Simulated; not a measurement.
Species: Si29H35(Br)1 nanodot, groups spread as far apart as possible (charge 0, multiplicity 1).

Calculation: PBE-D3(BJ)/def2-SVP. No frequencies were computed at this level.

Input:
```yaml
crystal:
  periodic: [false, false, false]
  atoms:
    - { symbol: Si, position_ang: [0.017369, 0.017368, -0.008809] }
    - { symbol: Si, position_ang: [-1.352487, -1.352475, 1.435682] }
    - { symbol: Si, position_ang: [-1.387795, 1.409611, -1.402356] }
    - { symbol: Si, position_ang: [1.409594, -1.387807, -1.40236] }
    - { symbol: Si, position_ang: [1.403091, 1.403074, 1.391449] }
    - { symbol: Si, position_ang: [-2.641219, -2.641192, -0.119762] }
    - { symbol: Si, position_ang: [-2.716171, -0.034154, -2.751008] }
    - { symbol: Si, position_ang: [-2.75136, 0.060565, 2.756613] }
    - { symbol: Si, position_ang: [-2.732103, 2.731125, 0.049067] }
    - { symbol: Si, position_ang: [-0.034187, -2.716166, -2.751013] }
    - { symbol: Si, position_ang: [0.060541, -2.751365, 2.756608] }
    - { symbol: Si, position_ang: [0.062009, 2.741101, -2.734376] }
    - { symbol: Si, position_ang: [-0.04917, 2.733166, 2.723726] }
    - { symbol: Si, position_ang: [2.731096, -2.732131, 0.049058] }
    - { symbol: Si, position_ang: [2.741096, 0.061985, -2.734381] }
    - { symbol: Si, position_ang: [2.73317, -0.049204, 2.723721] }
    - { symbol: Si, position_ang: [2.736875, 2.736847, -0.05309] }
    - { symbol: Si, position_ang: [-4.106597, -1.453565, -1.524515] }
    - { symbol: Si, position_ang: [-4.099824, 1.478939, 1.472806] }
    - { symbol: Si, position_ang: [-1.45361, -4.106579, -1.524519] }
    - { symbol: Si, position_ang: [-1.464833, -1.46481, -4.107545] }
    - { symbol: Si, position_ang: [-1.473991, 1.490315, 4.094552] }
    - { symbol: Si, position_ang: [-1.474015, 4.089906, 1.469196] }
    - { symbol: Si, position_ang: [1.478898, -4.099842, 1.472796] }
    - { symbol: Si, position_ang: [1.490307, -1.474014, 4.094547] }
    - { symbol: Si, position_ang: [1.485998, 1.485989, -4.09242] }
    - { symbol: Si, position_ang: [1.485991, 4.094899, -1.478498] }
    - { symbol: Si, position_ang: [4.089893, -1.474061, 1.469186] }
    - { symbol: Si, position_ang: [4.094912, 1.48595, -1.478502] }
    - { symbol: H, position_ang: [-3.580473, 0.818495, -3.590189] }
    - { symbol: H, position_ang: [-3.584268, -0.821381, 3.593311] }
    - { symbol: H, position_ang: [-3.571034, 3.569038, -0.832742] }
    - { symbol: H, position_ang: [0.818451, -3.580475, -3.590196] }
    - { symbol: H, position_ang: [-0.821412, -3.584266, 3.593306] }
    - { symbol: H, position_ang: [-0.822068, 3.574251, -3.575482] }
    - { symbol: H, position_ang: [0.830234, 3.578771, 3.557193] }
    - { symbol: H, position_ang: [3.568999, -3.57107, -0.832754] }
    - { symbol: H, position_ang: [3.574236, -0.822099, -3.57549] }
    - { symbol: H, position_ang: [3.578786, 0.83019, 3.557188] }
    - { symbol: H, position_ang: [3.578075, 3.578036, 0.822507] }
    - { symbol: H, position_ang: [-4.817463, -2.402759, -2.399749] }
    - { symbol: H, position_ang: [-5.207027, -0.805419, -0.808605] }
    - { symbol: H, position_ang: [-5.19805, 0.800851, 0.782402] }
    - { symbol: H, position_ang: [-4.812846, 2.399341, 2.376183] }
    - { symbol: H, position_ang: [-2.402813, -4.817434, -2.399753] }
    - { symbol: H, position_ang: [-0.805475, -5.207017, -0.808613] }
    - { symbol: H, position_ang: [-2.374158, -2.374125, -4.826452] }
    - { symbol: H, position_ang: [-0.777964, -0.777947, -5.201865] }
    - { symbol: H, position_ang: [-2.37466, 2.410142, 4.809854] }
    - { symbol: H, position_ang: [-0.778013, 0.812582, 5.189446] }
    - { symbol: H, position_ang: [-2.37957, 4.820557, 2.371841] }
    - { symbol: H, position_ang: [-0.783722, 5.176572, 0.771052] }
    - { symbol: H, position_ang: [0.800798, -5.19806, 0.782391] }
    - { symbol: H, position_ang: [2.399295, -4.812875, 2.376171] }
    - { symbol: H, position_ang: [0.812583, -0.77803, 5.189443] }
    - { symbol: H, position_ang: [2.410126, -2.374694, 4.809846] }
    - { symbol: H, position_ang: [0.797267, 0.797267, -5.185432] }
    - { symbol: H, position_ang: [2.394064, 2.394047, -4.813758] }
    - { symbol: H, position_ang: [0.792573, 5.187062, -0.794061] }
    - { symbol: H, position_ang: [2.393397, 4.812746, -2.390331] }
    - { symbol: H, position_ang: [4.820536, -2.379625, 2.371828] }
    - { symbol: H, position_ang: [5.176565, -0.783778, 0.771042] }
    - { symbol: H, position_ang: [5.187069, 0.79252, -0.794069] }
    - { symbol: H, position_ang: [4.812767, 2.393351, -2.390335] }
    - { symbol: Br, position_ang: [-3.939679, -3.93964, 1.290419] }
basis:
  gaussian: { orbitals: def2-svp }
hamiltonian:
  xc: pbe
  dispersion: d3bj
relax:
  max_steps: 150
  f_tol: 0.02
scf:
  lower_state_search: "off"
```

Output:

```
Functional definition: PBE
these checks for a lower state are left out or cut short: stability, starts, cluster_reference, orbital_swaps, neighbouring_geometries, increment
8059 factors; their error is unknown
mean field evaluation 1: about -298862.4548 eV, gradient 4.2e1 eV
mean field evaluation 2: about -298858.5648 eV, gradient 5.8e1 eV
mean field evaluation 4: about -298869.9056 eV, gradient 5.7e0 eV
mean field evaluation 8: about -298870.0163 eV, gradient 8.3e-1 eV
mean field evaluation 16: about -298869.0844 eV, gradient 7.5e-3 eV
mean field -298869.08441895 eV, -10983.2362716549 hartree, gradient 6.1e-6 eV, S^2 0.000000; 0 other end points of the search recorded, 0 dependent functions left out
reference -298869.08451729 eV, -10983.2362752691 hartree; 238, 238 occupied and 491, 491 virtual orbitals, 8059 factors
relax step   1: F+E_penalty+E_count = -298874.38005283 eV  Δ(F+E_penalty+E_count) = +0.000e0 eV  max|allowed force component| = 8.063e-1 eV/Å  Δτ_max = 0.0000 Å  (25 SCF iters, accepted)
these checks for a lower state are left out or cut short: stability, starts, cluster_reference, orbital_swaps, neighbouring_geometries, increment
8059 factors; their error is unknown
mean field evaluation 32: about -298869.7545 eV, gradient 7.7e-1 eV
mean field -298869.75934817 eV, -10983.2610748462 hartree, gradient 7.4e-6 eV, S^2 0.000000; 0 other end points of the search recorded, 0 dependent functions left out
reference -298869.75944697 eV, -10983.2610784772 hartree; 238, 238 occupied and 491, 491 virtual orbitals, 8059 factors
relax step   2: F+E_penalty+E_count = -298875.13312302 eV  Δ(F+E_penalty+E_count) = -7.531e-1 eV  max|allowed force component| = 3.985e-1 eV/Å  Δτ_max = 0.1917 Å  (22 SCF iters, accepted)
these checks for a lower state are left out or cut short: stability, starts, cluster_reference, orbital_swaps, neighbouring_geometries, increment
8059 factors; their error is unknown
mean field -298869.98975371 eV, -10983.2695420938 hartree, gradient 2.9e-6 eV, S^2 0.000000; 0 other end points of the search recorded, 0 dependent functions left out
reference -298869.98985279 eV, -10983.2695457350 hartree; 238, 238 occupied and 491, 491 virtual orbitals, 8059 factors
relax step   3: F+E_penalty+E_count = -298875.32941569 eV  Δ(F+E_penalty+E_count) = -1.963e-1 eV  max|allowed force component| = 7.542e-2 eV/Å  Δτ_max = 0.0910 Å  (22 SCF iters, accepted)
these checks for a lower state are left out or cut short: stability, starts, cluster_reference, orbital_swaps, neighbouring_geometries, increment
8059 factors; their error is unknown
mean field -298869.99391158 eV, -10983.2696948929 hartree, gradient 2.6e-6 eV, S^2 0.000000; 0 other end points of the search recorded, 0 dependent functions left out
reference -298869.99401061 eV, -10983.2696985321 hartree; 238, 238 occupied and 491, 491 virtual orbitals, 8059 factors
relax step   4: F+E_penalty+E_count = -298875.34211670 eV  Δ(F+E_penalty+E_count) = -1.270e-2 eV  max|allowed force component| = 3.181e-2 eV/Å  Δτ_max = 0.0190 Å  (22 SCF iters, accepted)
these checks for a lower state are left out or cut short: stability, starts, cluster_reference, orbital_swaps, neighbouring_geometries, increment
8059 factors; their error is unknown
mean field -298869.99412947 eV, -10983.2697028999 hartree, gradient 2.5e-6 eV, S^2 0.000000; 0 other end points of the search recorded, 0 dependent functions left out
reference -298869.99422848 eV, -10983.2697065385 hartree; 238, 238 occupied and 491, 491 virtual orbitals, 8059 factors
relax step   5: F+E_penalty+E_count = -298875.34780176 eV  Δ(F+E_penalty+E_count) = -5.685e-3 eV  max|allowed force component| = 7.370e-3 eV/Å  Δτ_max = 0.0262 Å  (22 SCF iters, accepted)
Total energy: -298875.34790076 eV, -10983.4664503662 hartree
Atom 0 at     0.014720     0.014719    -0.011955 Å, force    -0.000311    -0.000311    -0.001889 eV/Å
Atom 1 at    -1.335197    -1.335185     1.363263 Å, force     0.002383     0.002383    -0.002501 eV/Å
Atom 2 at    -1.353074     1.367705    -1.366395 Å, force     0.003159    -0.002247     0.001980 eV/Å
Atom 3 at     1.367689    -1.353085    -1.366399 Å, force    -0.002247     0.003159     0.001980 eV/Å
Atom 4 at     1.370845     1.370828     1.351021 Å, force    -0.003326    -0.003326    -0.000877 eV/Å
Atom 5 at    -2.676583    -2.676556    -0.029149 Å, force    -0.000009    -0.000009    -0.003550 eV/Å
Atom 6 at    -2.711118     0.008817    -2.735879 Å, force     0.003377    -0.001173     0.002240 eV/Å
Atom 7 at    -2.724172     0.002966     2.718914 Å, force     0.002219    -0.000298    -0.003741 eV/Å
Atom 8 at    -2.722357     2.720756    -0.002807 Å, force    -0.000547    -0.002435     0.001420 eV/Å
Atom 9 at     0.008785    -2.711113    -2.735884 Å, force    -0.001173     0.003377     0.002240 eV/Å
Atom 10 at     0.002942    -2.724176     2.718909 Å, force    -0.000298     0.002219    -0.003741 eV/Å
Atom 11 at     0.010411     2.731136    -2.725557 Å, force     0.000345     0.000286     0.001765 eV/Å
Atom 12 at    -0.000835     2.724555     2.712020 Å, force    -0.001540    -0.000017     0.000731 eV/Å
Atom 13 at     2.720727    -2.722385    -0.002816 Å, force    -0.002435    -0.000547     0.001420 eV/Å
Atom 14 at     2.731130     0.010387    -2.725562 Å, force     0.000286     0.000345     0.001765 eV/Å
Atom 15 at     2.724560    -0.000869     2.712015 Å, force    -0.000017    -0.001540     0.000731 eV/Å
Atom 16 at     2.733862     2.733834    -0.008297 Å, force    -0.002663    -0.002663    -0.002005 eV/Å
Atom 17 at    -4.076186    -1.453562    -1.477457 Å, force     0.000216    -0.002821    -0.005770 eV/Å
Atom 18 at    -4.083555     1.465702     1.462118 Å, force     0.007370     0.002042     0.003463 eV/Å
Atom 19 at    -1.453606    -4.076168    -1.477461 Å, force    -0.002821     0.000216    -0.005770 eV/Å
Atom 20 at    -1.461116    -1.461093    -4.094808 Å, force    -0.001077    -0.001077     0.001944 eV/Å
Atom 21 at    -1.465903     1.470222     4.073777 Å, force    -0.001329     0.002631    -0.005966 eV/Å
Atom 22 at    -1.465980     4.084626     1.457261 Å, force    -0.002377    -0.005351     0.001818 eV/Å
Atom 23 at     1.465661    -4.083573     1.462108 Å, force     0.002042     0.007370     0.003463 eV/Å
Atom 24 at     1.470214    -1.465926     4.073772 Å, force     0.002631    -0.001329    -0.005966 eV/Å
Atom 25 at     1.474778     1.474769    -4.085408 Å, force     0.002386     0.002386     0.004198 eV/Å
Atom 26 at     1.476878     4.092412    -1.472898 Å, force     0.003242    -0.003349    -0.003326 eV/Å
Atom 27 at     4.084613    -1.466026     1.457251 Å, force    -0.005351    -0.002377     0.001818 eV/Å
Atom 28 at     4.092425     1.476837    -1.472902 Å, force    -0.003349     0.003243    -0.003326 eV/Å
Atom 29 at    -3.577316     0.894403    -3.602653 Å, force     0.001173    -0.002495     0.002482 eV/Å
Atom 30 at    -3.577043    -0.897321     3.580558 Å, force     0.001691     0.001678    -0.002812 eV/Å
Atom 31 at    -3.588559     3.583381    -0.892459 Å, force     0.002516    -0.001478     0.002349 eV/Å
Atom 32 at     0.894360    -3.577319    -3.602660 Å, force    -0.002495     0.001173     0.002482 eV/Å
Atom 33 at    -0.897352    -3.577040     3.580553 Å, force     0.001678     0.001691    -0.002812 eV/Å
Atom 34 at    -0.875574     3.597044    -3.592136 Å, force     0.002925    -0.002338     0.001458 eV/Å
Atom 35 at     0.883526     3.591972     3.578934 Å, force    -0.002557    -0.002112    -0.002453 eV/Å
Atom 36 at     3.583342    -3.588595    -0.892471 Å, force    -0.001478     0.002516     0.002349 eV/Å
Atom 37 at     3.597028    -0.875605    -3.592144 Å, force    -0.002338     0.002925     0.001458 eV/Å
Atom 38 at     3.591987     0.883482     3.578929 Å, force    -0.002112    -0.002557    -0.002453 eV/Å
Atom 39 at     3.599821     3.599782     0.878152 Å, force    -0.002024    -0.002024    -0.002801 eV/Å
Atom 40 at    -4.701397    -2.445048    -2.428783 Å, force     0.003552    -0.002351    -0.001141 eV/Å
Atom 41 at    -5.175790    -0.748425    -0.736206 Å, force    -0.002689     0.003035    -0.001172 eV/Å
Atom 42 at    -5.194130     0.748413     0.746497 Å, force    -0.001683     0.003785     0.001935 eV/Å
Atom 43 at    -4.709840     2.440078     2.431567 Å, force     0.001182     0.004471     0.004922 eV/Å
Atom 44 at    -2.445101    -4.701367    -2.428787 Å, force    -0.002351     0.003552    -0.001141 eV/Å
Atom 45 at    -0.748481    -5.175781    -0.736214 Å, force     0.003035    -0.002689    -0.001172 eV/Å
Atom 46 at    -2.433613    -2.433579    -4.719199 Å, force    -0.004865    -0.004865     0.001239 eV/Å
Atom 47 at    -0.744713    -0.744696    -5.205557 Å, force    -0.002329    -0.002329    -0.000849 eV/Å
Atom 48 at    -2.432553     2.445867     4.702589 Å, force    -0.006143     0.002925    -0.001962 eV/Å
Atom 49 at    -0.746068     0.754514     5.182980 Å, force    -0.001810     0.001568     0.001617 eV/Å
Atom 50 at    -2.434727     4.717716     2.427942 Å, force    -0.004465    -0.002104     0.004701 eV/Å
Atom 51 at    -0.748808     5.190422     0.733579 Å, force    -0.001871     0.001520     0.001966 eV/Å
Atom 52 at     0.748359    -5.194139     0.746486 Å, force     0.003785    -0.001683     0.001935 eV/Å
Atom 53 at     2.440033    -4.709870     2.431555 Å, force     0.004471     0.001182     0.004922 eV/Å
Atom 54 at     0.754515    -0.746085     5.182977 Å, force     0.001568    -0.001810     0.001617 eV/Å
Atom 55 at     2.445851    -2.432587     4.702580 Å, force     0.002925    -0.006143    -0.001962 eV/Å
Atom 56 at     0.755971     0.755971    -5.193371 Å, force     0.001070     0.001070    -0.001643 eV/Å
Atom 57 at     2.445172     2.445154    -4.716601 Å, force     0.004146     0.004146     0.001929 eV/Å
Atom 58 at     0.760857     5.203340    -0.756050 Å, force     0.001219     0.001493    -0.001478 eV/Å
Atom 59 at     2.445659     4.719403    -2.447645 Å, force     0.004712    -0.002093    -0.004108 eV/Å
Atom 60 at     4.717695    -2.434781     2.427929 Å, force    -0.002104    -0.004465     0.004701 eV/Å
Atom 61 at     5.190416    -0.748865     0.733569 Å, force     0.001520    -0.001871     0.001966 eV/Å
Atom 62 at     5.203347     0.760804    -0.756058 Å, force     0.001493     0.001219    -0.001478 eV/Å
Atom 63 at     4.719425     2.445614    -2.447649 Å, force    -0.002093     0.004712    -0.004108 eV/Å
Atom 64 at    -3.968255    -3.968216     1.329870 Å, force     0.001961     0.001961     0.004968 eV/Å
Dipole moment:     0.183125     0.183124    -0.119154 e Å
Checks for a lower state left out: stability, starts, cluster_reference, orbital_swaps, neighbouring_geometries, increment
```

Cost: very roughly 13 core-minutes.
